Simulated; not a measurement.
Species: Lu4+. Configuration: [Xe] 4f13. Calculated with a radial shooting solver on a logarithmic mesh with Libxc functionals: scalar-relativistic Kohn-Sham, BLYP, spin-polarised, spherical densities, finite nucleus; open shells are filled with parallel spins first (spin-orbit coupling, left out, can overturn this in heavy ions); Fermi nuclear charge, rms radius 5.37 fm.

Normalised radial functions P(r) = r R(r), r in bohr:

r         5p down   4f up  4f down
0.00126    0.0021  0.0000   0.0000
0.001681   0.0034  0.0000   0.0000
0.002241   0.0056  0.0000   0.0000
0.00299    0.0090  0.0000   0.0000
0.003987   0.0146  0.0000   0.0000
0.005318   0.0233  0.0000   0.0000
0.007093   0.0369  0.0000   0.0000
0.009461   0.0574  0.0001   0.0001
0.01262    0.0868  0.0001   0.0001
0.01683    0.1263  0.0004   0.0004
0.02245    0.1737  0.0012   0.0012
0.02994    0.2198  0.0033   0.0033
0.03993    0.2441  0.0087   0.0086
0.05326    0.2146  0.0220   0.0219
0.07047    0.1047  0.0515   0.0513
0.09398   -0.0894  0.1151   0.1148
0.1254    -0.2882  0.2359   0.2353
0.1672    -0.3365  0.4350   0.4339
0.223     -0.1112  0.7076   0.7058
0.2974     0.2915  0.9959   0.9932
0.3967     0.5195  1.1930   1.1898
0.5291     0.2712  1.2039   1.2012
0.7057    -0.3403  1.0298   1.0287
0.9412    -0.8760  0.7546   0.7559
1.255     -0.9978  0.4730   0.4763
1.674     -0.7294  0.2474   0.2511
2.233     -0.3539  0.1026   0.1054
2.978     -0.1080  0.0312   0.0325
3.972     -0.0179  0.0059   0.0063
5.298     -0.0013  0.0006   0.0006

5p down: eigenvalue -74.342 eV, 3 radial nodes at r = 0.0832, 0.243, 0.607 bohr, <r> = 1.33 bohr, 90 % of the charge inside 1.93 bohr. 4f up: eigenvalue -57.783 eV, 0 radial nodes, <r> = 0.682 bohr, 90 % of the charge inside 1.15 bohr. 4f down: eigenvalue -56.910 eV, 0 radial nodes, <r> = 0.685 bohr, 90 % of the charge inside 1.16 bohr.

The run behind this needed 0.62 s on one thread (processor not recorded).
